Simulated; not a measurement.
All-electron atom: Mc I in [Rn] 5f14 6d10 7s2 7p3 (a chosen configuration; the ground configuration is not known).

All-electron calculation, Dirac Kohn-Sham, LDA (Slater exchange, Perdew-Zunger correlation), spin-unpolarised, spherical densities, finite nucleus; open shells fill j = l - 1/2 first; Fermi nuclear charge, rms radius 6.1 fm (estimated from 0.836 A^(1/3) + 0.57 fm). Program: a radial shooting solver on a logarithmic mesh with Libxc functionals.

Energy parts (hartree):
part                        energy
total                  -50955.2193
kinetic                 75079.3216
electron-nucleus      -143298.8150
Hartree                 17982.4881
exchange-correlation     -718.2139

Orbitals (lengths in bohr, moments of r in powers of bohr; r(90%) holds 90 % of the orbital's charge):
orbital  occ.  eigenvalue (hartree)   <1/r>  r(90%)  small-component weight
1s1/2       2             -7560.953   199.3  0.0179                2.20e-01
2s1/2       2             -1556.997   54.00  0.0621                5.48e-02
2p1/2       2             -1522.796   55.23  0.0519                5.58e-02
2p3/2       4             -1058.506   29.68  0.0706                4.11e-02
3s1/2       2             -419.8840   18.74   0.152                1.93e-02
3p1/2       2             -401.9646   18.93   0.144                1.95e-02
3p3/2       4             -289.1892   12.14   0.178                1.51e-02
3d3/2       4             -259.8944   12.04   0.157                1.50e-02
3d5/2       6             -241.3093   11.10   0.166                1.41e-02
4s1/2       2             -121.5957   7.929   0.314                7.58e-03
4p1/2       2             -112.5554   7.899   0.311                7.54e-03
4p3/2       4             -80.13018   5.592   0.373                5.84e-03
4d3/2       4             -65.80151   5.427   0.368                5.61e-03
4d5/2       6             -60.72730   5.088   0.384                5.27e-03
4f5/2       6             -41.94877   4.880   0.365                4.92e-03
4f7/2       8             -40.44204   4.754   0.372                4.78e-03
5s1/2       2             -32.47830   3.671   0.605                2.93e-03
5p1/2       2             -28.33224   3.584   0.617                2.83e-03
5p3/2       4             -18.82383   2.687   0.739                2.13e-03
5d3/2       4             -12.72207   2.489   0.790                1.89e-03
5d5/2       6             -11.40393   2.347   0.826                1.75e-03
6s1/2       2              -6.34948   1.653    1.21                9.11e-04
6p1/2       2              -4.78567   1.548    1.29                8.17e-04
5f5/2       6              -4.13950   1.997   0.973                1.32e-03
5f7/2       8              -3.84722   1.945   0.996                1.27e-03
6p3/2       4              -2.66467   1.166    1.62                5.43e-04
6d3/2       4              -0.83477  0.9170    2.10                3.44e-04
6d5/2       6              -0.65368  0.8479    2.28                2.98e-04
7s1/2       2              -0.62092  0.6229    3.03                1.58e-04
7p1/2       2              -0.27939  0.5044    3.83                1.02e-04
7p3/2       1              -0.10249  0.3336    5.80                4.21e-05

The highest occupied level is 7p3/2 at -2.789 eV. The electron density at the nucleus is 4.587e+07 e/bohr^3. The density falls to 0.001 e/bohr^3 at r = 4.69 bohr.

Time and hardware: the calculation behind this took 0.23 s (wall time) on one thread (processor not recorded).
